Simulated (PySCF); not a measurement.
Members of one series of related molecules.

All values: PBE0/pcSseg-1 (PySCF) at GFN2-xTB geometries, gas phase, one conformer each.

**Question.** Rank by the lowest IAO charge on any atom, highest value first.
A. `C/C=C(/CC)C[SiH3]`
B. `CC[C@@H](C[SiH3])[SiH2]C`
C. `CCC(CC)C(=O)[SiH3]`

**Answer.** C (-0.418 e), A (-0.536 e), B (-0.711 e).

**Question.** Rank by LUMO energy, highest first.
A. `C[C@@H]1CC[C@H]1C[SiH3]`
B. `C/C=C(/CC)C[SiH3]`
C. `CC[C@@H](C[SiH3])[SiH2]C`
D. `CCC(CC)C(=O)[SiH3]`

**Answer.** A (1.03 eV), C (0.77 eV), B (0.56 eV), D (-1.21 eV).

All values together:

```tsv
SMILES	formula	μ (D)	HOMO (eV)	LUMO (eV)	lowest IAO charge (e)	highest IAO charge (e)	lowest Hirshfeld charge (e)	highest Hirshfeld charge (e)
C[C@@H]1CC[C@H]1C[SiH3]	C6H14Si	0.60	-7.91	1.03	-0.529 (C)	+0.591 (Si)	-0.157 (C)	+0.310 (Si)
CCC(CC)C(=O)[SiH3]	C6H14OSi	2.29	-6.70	-1.21	-0.418 (C)	+0.530 (Si)	-0.210 (O)	+0.304 (Si)
[SiH3]CC1CCCC1	C6H14Si	0.72	-8.19	0.98	-0.529 (C)	+0.593 (Si)	-0.155 (C)	+0.310 (Si)
C/C=C(/CC)C[SiH3]	C6H14Si	0.48	-6.49	0.56	-0.536 (C)	+0.609 (Si)	-0.154 (C)	+0.314 (Si)
CCC(C[SiH3])C[SiH3]	C5H16Si2	0.50	-8.14	0.70	-0.531 (C)	+0.584 (Si)	-0.155 (C)	+0.309 (Si)
C#CC(CC)(CC)C[SiH3]	C8H16Si	0.95	-7.67	0.93	-0.524 (C)	+0.584 (Si)	-0.152 (C)	+0.304 (Si)
CC[C@@H](C[SiH3])[SiH2]C	C5H16Si2	1.16	-8.04	0.77	-0.711 (C)	+0.736 (Si)	-0.212 (C)	+0.335 (Si)
```

Conformers: `[CH3:1][C@@H:2]1[CH2:3][CH2:4][C@H:5]1[CH2:6][SiH3:7]` with C4–C5–C6–Si7 172°, C1–C2–C3–C4 -131°, C2–C3–C4–C5 11°, C3–C4–C5–C6 -131°, C1–C2–C5–C4 130°; `[CH3:1][CH2:2][CH:3]([CH2:4][CH3:5])[C:6](=[O:7])[SiH3:8]` with C1–C2–C3–C4 174°, C2–C3–C4–C5 -173°, C2–C3–C6–O7 -61°; `[SiH3:1][CH2:2][CH:3]1[CH2:4][CH2:5][CH2:6][CH2:7]1` with Si1–C2–C3–C4 -63°, C2–C3–C4–C5 -160°, C3–C4–C5–C6 18°, C4–C5–C6–C7 8°, C5–C6–C7–C3 -31°; `[CH3:1]/[CH:2]=[C:3](/[CH2:4][CH3:5])[CH2:6][SiH3:7]` with C2–C3–C4–C5 -99°, C2–C3–C6–Si7 -88°; `[CH3:1][CH2:2][CH:3]([CH2:4][SiH3:5])[CH2:6][SiH3:7]` with C1–C2–C3–C4 -64°, C2–C3–C4–Si5 -59°, C2–C3–C6–Si7 56°; `[CH:1]#[C:2][C:3]([CH2:4][CH3:5])([CH2:6][CH3:7])[CH2:8][SiH3:9]` with C2–C3–C4–C5 -62°, C2–C3–C6–C7 -179°, C2–C3–C8–Si9 65°; `[CH3:1][CH2:2][C@@H:3]([CH2:4][SiH3:5])[SiH2:6][CH3:7]` with C1–C2–C3–C4 -65°, C2–C3–C4–Si5 -160°, C2–C3–Si6–C7 43°.

Cost: 7 timed runs behind this (PBE0/pcSseg-1 NMR shielding; inputs of 21 to 25 atoms) took 25 to 48 s of wall time each (median 33 s), on one thread of Arm Neoverse V2. The hosts were shared with other jobs, which can slow a run.
